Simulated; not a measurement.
The table gives one normalised radial function P(r) = r R(r) of Pa61+ in [Ar] 3d10 4s2 (r in bohr). Method: scalar-relativistic Kohn-Sham, SCAN, spin-polarised, spherical densities, finite nucleus; meta-GGA in the generalised Kohn-Sham scheme; Fermi nuclear charge, rms radius 5.6995 fm; computed with a radial shooting solver on a logarithmic mesh with Libxc functionals.

| r | P |
|---|---|
| 0.0009887 | 0.3248 |
| 0.001257 | 0.3772 |
| 0.001585 | 0.4320 |
| 0.002015 | 0.4913 |
| 0.002541 | 0.5482 |
| 0.003205 | 0.6000 |
| 0.004074 | 0.6408 |
| 0.005138 | 0.6580 |
| 0.006479 | 0.6403 |
| 0.008237 | 0.5692 |
| 0.01039 | 0.4337 |
| 0.0131 | 0.2213 |
| 0.01665 | -0.0781 |
| 0.021 | -0.4186 |
| 0.0267 | -0.7581 |
| 0.03367 | -0.9691 |
| 0.04246 | -0.9363 |
| 0.05398 | -0.5415 |
| 0.06808 | 0.1680 |
| 0.08585 | 0.9628 |
| 0.1091 | 1.4156 |
| 0.1376 | 1.0625 |
| 0.1736 | -0.1006 |
| 0.2207 | -1.5369 |
| 0.2783 | -2.2445 |
| 0.3538 | -1.8802 |
| 0.4461 | -0.9914 |
| 0.5626 | -0.3172 |
| 0.7153 | -0.0525 |
| 0.902 | -0.0044 |

Which n and l does it have? It may be an empty orbital.

Answer. n = 4, l = 0: the number of nodes gives n - l - 1 = 3, the rise at small r (about r^(l+1), flatter next to the nucleus through relativity) gives l, and the extent must fit the shell. The curve is that of 4s. 4s: eigenvalue -4357.8 eV, 3 radial nodes at r = 0.0157, 0.0648, 0.171 bohr, <r> = 0.290 bohr, 90 % of the charge inside 0.410 bohr.

Time and hardware: the run behind this took 0.31 s of wall time on one thread (processor not recorded).
